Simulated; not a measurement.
A made-up structure of C$_{2}$H$_{5}$BO, closed shell:

```xyz
9
angstrom
C 0.0845 0.6982 -0.8922
C 0.8634 -0.4003 1.2520
B -0.4405 -0.6235 1.3666
O 0.0999 -0.5342 -0.0434
H -0.6315 0.5659 -1.7084
H -0.2159 1.5797 -0.3226
H 1.0656 0.8924 -1.3355
H 0.3668 -1.3433 -0.5071
H -1.2249 -0.7358 2.2473
```

It is relaxed with PBE-D4/def2-SVP and then PBE0-D4/def2-TZVP. Atoms count as bonded within 1.22 times the sum of their covalent radii (H–H: 0.88 Å). The end point is not checked to be a true minimum.

Does its bonding change? (A judgement: the text doesn't fix the answer.)

Computed: Yes. Formed: C2–H8; broken: O4–H8.

Where it ends: The first stage lowers the energy by 5.39 eV in 32 steps. It ends as C₂H₅BO ([CH3][O]1[BH][CH]1):
```json
{"atom": "C1", "x (Å)": "-0.2107", "y (Å)": "0.7684", "z (Å)": "-0.8567"}
{"atom": "C2", "x (Å)": "0.6512", "y (Å)": "-1.1650", "z (Å)": "0.5193"}
{"atom": "B3", "x (Å)": "-0.1312", "y (Å)": "-0.4905", "z (Å)": "1.4143"}
{"atom": "O4", "x (Å)": "-0.5471", "y (Å)": "-0.4173", "z (Å)": "-0.1329"}
{"atom": "H5", "x (Å)": "0.1487", "y (Å)": "0.4818", "z (Å)": "-1.8471"}
{"atom": "H6", "x (Å)": "-1.1197", "y (Å)": "1.3655", "z (Å)": "-0.9502"}
{"atom": "H7", "x (Å)": "0.5654", "y (Å)": "1.3268", "z (Å)": "-0.3291"}
{"atom": "H8", "x (Å)": "1.2560", "y (Å)": "-1.7969", "z (Å)": "-0.0999"}
{"atom": "H9", "x (Å)": "-0.6451", "y (Å)": "0.0261", "z (Å)": "2.3391"}
```

Labels in which every atom is bracketed show which atoms are joined, not bond orders.

For scale, one of the runs: PBE0-D4/def2-TZVP relaxation, 154 basis functions, launched by `dft run in.yaml --threads 2 --pin off --events-out ev --progress --plain --max-ram 4352MiB`. The run took about 32 s on 2 CPU threads of an Arm Neoverse V2 (shared host).
